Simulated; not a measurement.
Problem. Species: neutral dubnium. Configuration: [Rn] 5f14 6d3 7s2 (the NIST ground configuration). Calculated with a radial shooting solver on a logarithmic mesh with Libxc functionals: Dirac Kohn-Sham, B86b exchange with PBE correlation, spin-unpolarised, spherical densities, point nucleus; open shells fill j = l - 1/2 first. Some entries of the table are withheld. Estimate them.

| orbital | occ. | eigenvalue (Ry) | <r> (bohr) | <1/r> (bohr^-1) |
|---|---|---|---|---|
| 1s1/2 | 2 | -11893.94 | 0.01100 | 162.0 |
| 2s1/2 | 2 | -2343.309 | 0.04529 | 42.32 |
| 2p1/2 | 2 | -2266.232 | 0.03589 | 42.04 |
| 2p3/2 | 4 | -1708.037 | 0.04810 | 26.61 |
| 3s1/2 | 2 | -615.3585 | 0.1191 | 15.02 |
| 3p1/2 | 2 | -580.8745 | 0.1111 | (1) |
| 3p3/2 | 4 | -447.8548 | 0.1328 | (2) |
| 3d3/2 | 4 | -397.3182 | 0.1136 | 10.65 |
| 3d5/2 | 6 | -372.9308 | 0.1197 | 9.960 |
| 4s1/2 | 2 | -168.6491 | 0.2564 | 6.408 |
| 4p1/2 | 2 | -152.6430 | 0.2530 | 6.274 |
| 4p3/2 | 4 | -115.7507 | 0.2937 | 4.873 |
| 4d3/2 | 4 | -91.66958 | 0.2862 | 4.702 |
| 4d5/2 | 6 | -85.35796 | 0.2974 | 4.459 |
| 4f5/2 | 6 | -53.64739 | 0.2782 | 4.232 |
| 4f7/2 | 8 | -51.84513 | 0.2835 | 4.141 |
| 5s1/2 | 2 | -40.35610 | 0.5151 | 2.927 |
| 5p1/2 | 2 | -33.59675 | 0.5283 | 2.805 |
| 5p3/2 | 4 | -23.63201 | 0.6120 | 2.263 |
| 5d3/2 | 4 | -14.03581 | 0.6599 | 2.048 |
| 5d5/2 | 6 | -12.58967 | 0.6872 | 1.947 |
| 6s1/2 | 2 | -6.08933 | 1.111 | 1.234 |
| 6p1/2 | 2 | -3.96340 | 1.222 | (3) |
| 6p3/2 | 4 | -2.30208 | 1.496 | (4) |
| 5f5/2 | 6 | -1.76503 | 0.8898 | 1.484 |
| 5f7/2 | 8 | -1.52068 | 0.9169 | 1.440 |
| 7s1/2 | 2 | -0.45338 | 3.154 | 0.4008 |
| 6d3/2 | 3 | -0.23532 | 2.470 | 0.5336 |
| 6d5/2 | 0 | -0.15718 | 2.771 | 0.4786 |

Solution. 
(1) 3p1/2 <1/r> (bohr^-1): 14.86
(2) 3p3/2 <1/r> (bohr^-1): 10.74
(3) 6p1/2 <1/r> (bohr^-1): 1.106
(4) 6p3/2 <1/r> (bohr^-1): 0.8670

Time and hardware: the calculation behind this took 0.43 s of wall time on one thread (processor not recorded).
